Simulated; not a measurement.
Coupled-cluster diagnostics for YMe3 (C3H9Y).

Geometry of the singlet (PBE-D4/def2-SVP):

Cartesian coordinates in Å:
```
Y -0.936 0.151 0.189
C -0.509 -0.207 -2.078
H -0.455 -1.290 -2.338
H 0.483 0.233 -2.335
H -1.246 0.258 -2.774
C 0.412 1.950 0.816
H 1.399 1.561 1.162
H 0.010 2.570 1.651
H 0.621 2.642 -0.033
C -0.076 -1.715 1.297
H 0.445 -1.441 2.243
H 0.682 -2.212 0.646
H -0.828 -2.498 1.554
```

In the def2 sets Y takes a core potential; there is no spin–orbit coupling. Correlated methods freeze 3 core orbitals; core or outer-core shells of Y are correlated, in sets that lack core-valence functions.

Task: Estimate the CCSD(T) correlation energy, the shares of MP2 and (T), T1 and the reference's ⟨S²⟩ for: charge 0, singlet, own geometry in def2-TZVP; and the rough time on 4 threads of Arm Neoverse V1 on a shared host.

Result: 
```tsv
state	basis	correlation (eV)	MP2 share (%)	(T) share (%)	T1	⟨S²⟩ (pure)	wall time
charge 0, singlet, own geometry	def2-TZVP	-23.429	90.4	3.4	0.012	0.00 (0.00)	70 s
```
Customary marks for T1 are 0.02 (closed shells), 0.045 (open shells) and about 0.05 (3d metals). T1 stays under 0.02 throughout.
